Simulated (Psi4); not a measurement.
nickel atom (Ni), triplet.

The Psi4 input:
```
memory 2 GB

molecule mol {
0 3
  Ni    0.000000    0.000000    0.000000
}

set basis 3-21g
set reference uks

energy('pbe0')
print_variables()
```

Question: What does this run give for the total energy, dipole moment, <S^2>, number of basis functions?

Answer: 
```json
{
 "total_energy": "-3001.342220 Ry",
 "dipole_moment": "0.00 D",
 "<S^2>": "2.001",
 "number_of_basis_functions": "29"
}
```

These values belong to the state on which the SCF converged, which isn't shown to be the lowest.
